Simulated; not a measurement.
Reactions of C2H3FOSi, SMILES `C#C[SiH](O)F`.

Isolated molecules relaxed with PBE0-D4/def2-TZVP; ΔE leaves out vibrations. CBS: MP2 limit from def2 TZ/QZ plus the TZ coupled-cluster correction, frozen cores. This one scheme is used for every species. DFT in def2-TZVPP. def2 core potentials past Kr. For Ge, Sn outer-core shells are correlated without core-valence functions, which leaves a few kJ/mol of doubt a bond. Scalar relativity is left out up to krypton. One conformer a species, not always the lowest.

| reaction | r2SCAN-D4 (eV) |
| --- | --- |
| `C#C[SiH](O)F` + `FCCF` → `C#C[SiH](F)CF` + `OCF` | 1.61 |
| `C#C[SiH](O)F` + `BO` → `OB[SiH](O)F` + acetylene | 0.80 |
| `C#C[SiH](O)F` + H₂ → acetylene + `O[SiH2]F` | 0.33 |
| `C#C[SiH](O)F` + `[SiH3]NBS` → `O[SiH](F)NBS` + `C#C[SiH3]` | -0.22 |
| `C#C[SiH](O)F` + `NC[O][ZnH]` → `NCO[SiH](O)F` + `C#[C][ZnH]` | -0.81 |
| `C#C[SiH](O)F` + `O[SiH2]F` → `O[SiH](F)O[SiH2]F` + acetylene | -0.93 |
| `C#C[SiH](O)F` + `CO[SiH](C)O` → `C[Si@H](O)O[Si@@H](O)F` + `C#CC` | -1.91 |
| `C#C[SiH](O)F` + `[SH][GeH3]` → `O[SiH](F)[S][GeH3]` + acetylene | -0.31 |
| `C#C[SiH](O)F` + `F[Si]1(Cl)C[SiH2]1` → `C#C[SiH](F)Cl` + `O[Si]1(F)C[SiH2]1` | 0.14 |
| `C#C[SiH](O)F` + `[SiH3][SiH2][SnH3]` → `C#C[SiH2]F` + `O[SiH2][SiH2][SnH3]` | 0.43 |

(1) Give the CCSD(T)/CBS values in the same order. (An estimate is asked.)

Largest T1 diagnostic: 0.016, for `NC[O][ZnH]`.

Results:

(1) The calculation gave: 1.66, 0.78, 0.26, -0.19, -0.82, -0.98, -1.89, -0.32, 0.13, 0.40 eV.

Wall-clock times of runs on species here (2 to 14 atoms): PBE0-D4/def2-TZVPP single point (27 runs), 0.05 to 13 s each on 2 to 4 threads, plus one NVIDIA H100 GPU for 2 of the runs; PBE0-D4/def2-TZVP vibrational analysis (21 runs), 0.15 s to 4.4 min each on 2 to 4 threads. They ran on various AMD EPYC, Arm Neoverse and Intel Xeon processors (where recorded). Some hosts and some GPUs were shared, so the times are rough. The program was a development build.
